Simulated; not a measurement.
`[CH3][AlH][CH2]S`. The species carries charge 0 and has multiplicity 1.

```xyz
11

C     1.240   -0.735    1.262
Al    0.125    0.585    0.353
C    -1.456   -0.006   -0.642
S    -0.266    0.084   -2.065
H     2.304   -0.503    1.163
H     1.017   -0.760    2.334
H     1.079   -1.745    0.873
H     0.359    2.157    0.425
H    -1.717   -1.063   -0.570
H    -2.346    0.576   -0.868
H    -0.338    1.410   -2.265
```

Question: List the harmonic frequencies (cm⁻¹, unscaled) at PBE0-D4/def2-TZVP. (Estimate.)

Answer: Computed: 84, 108, 169, 222, 311, 477, 498, 566, 633, 660, 671, 705, 756, 813, 1029, 1115, 1219, 1405, 1441, 1445, 1903, 2705, 3036, 3106, 3112, 3126, 3185.

Question: Is this a minimum?

Answer: Yes, all 27 modes are real.

Question: Give the ideal-gas thermochemistry at 298.15 K and 1 bar (rigid rotor, harmonic oscillator; point group C1, symmetry number 1).

Answer: Zero-point energy 206.4 kJ/mol; H(298) − E = 228.0 kJ/mol; entropy 345.5 J/(mol·K), of which translation 165.0, rotation 110.2, vibration 70.3; G(298) − E = 124.9 kJ/mol. Modes under 100 cm⁻¹ are hindered rotations or soft bends, so the harmonic entropy is rough.

Wall-clock times of runs on this molecule (11 atoms): PBE0-D4/def2-TZVP relaxation, 55 s; PBE0-D4/def2-TZVP vibrational analysis, 3.6 min. They ran on 2 threads of Arm Neoverse V1. The hosts were shared, so the times are rough. The program was a development build.
